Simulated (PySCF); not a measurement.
TiF4(bpy), C10H8F4N2Ti (singlet state).
SMILES: `[F][Ti]1([F])([F])([F])<-[n]2ccccc2-c2cccc[n]->12`

The closed-shell ground state was solved at several levels (PySCF, density fitting, gas phase, non-relativistic). Isolated species at its PBE0-D3(BJ)/def2-SVP geometry, gas phase.

```tsv
level	basis functions	total energy (Eh)	HOMO (eV)	LUMO (eV)	gap (eV)	dipole (D)
PBE/pcSseg-1 (pcSseg-2 on Ti)	385	-1743.3341	-6.99	-3.40	3.59	9.15
CAM-B3LYP/def2-SVPD	430	-1743.5238	-9.02	-1.63	7.39	9.66
PBE0/pcSseg-1 (pcSseg-2 on Ti)	385	-1743.3405	-7.92	-2.65	5.27	9.52
```

Estimate the row for B3LYP/pcSseg-1 (pcSseg-2 on Ti), a basis of 385 functions; the other rows only guide the guess.

Total energy -1744.5360 Eh, HOMO -7.69 eV, LUMO -2.78 eV, gap 4.91 eV, dipole 9.48 D.

Over all these levels, which gives the widest orbital gap and which the narrowest?

CAM-B3LYP/def2-SVPD (range-separated hybrid) has the widest, 7.39 eV, and PBE/pcSseg-1 (pcSseg-2 on Ti) (GGA) the narrowest, 3.59 eV. Functional and basis both differ between the two, so the spread mixes both effects.

In the pcSseg-1 (pcSseg-2 on Ti) basis, how does the gap go with the fixed share of exact exchange?

PBE (0 %) 3.59 eV; B3LYP (20 %) 4.91 eV; PBE0 (25 %) 5.27 eV. Each rise in the share widens the gap here.

How far do the dipole and the HOMO energy spread over the levels?

The dipole runs from 9.15 to 9.66 D (mean 9.45 D) and the HOMO from -9.02 to -6.99 eV.

Wall time of the runs with 25 atoms in the input: B3LYP/pcSseg-1 Ti:pcSseg-2 NMR shielding, 81 s; PBE/pcSseg-1 Ti:pcSseg-2 NMR shielding, 89 s; PBE0/pcSseg-1 Ti:pcSseg-2 NMR shielding, 1.7 min; TDDFT CAM-B3LYP/def2-SVPD, 3.9 min. They ran on 2 threads of Intel Xeon 6975P-C. This isn't a like-for-like benchmark. The hosts were shared with other jobs.
